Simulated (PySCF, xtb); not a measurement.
Se(Et)(GeH3) (C2H8GeSe), SMILES CC[Se][GeH3]. One conformer was computed; it need not be the lowest.

Harmonic wavenumbers (cm⁻¹) from GFN2-xTB run with xtb at its own minimum, in rising order: 64, 97, 131, 240, 264, 282, 460, 466, 525, 741, 763, 825, 851, 996, 1002, 1073, 1219, 1228, 1402, 1437, 1482, 1485, 1895, 1972, 2037, 2954, 2974, 2992, 3015, 3032.

Question: What does PySCF 2.14.0 with PBE0-D3(BJ)/def2-SVP give at its own minimum? (Estimate from the structure and the level; the computed values follow.)

Answer: 50, 94, 131, 259, 287, 301, 538, 543, 575, 749, 820, 867, 891, 985, 1015, 1085, 1254, 1258, 1393, 1448, 1461, 1468, 2142, 2143, 2174, 3052, 3089, 3141, 3148, 3167. Paired by order, the mean absolute difference is 59 cm⁻¹ and the zero-point energies are 54.2 and 56.5 kcal/mol.
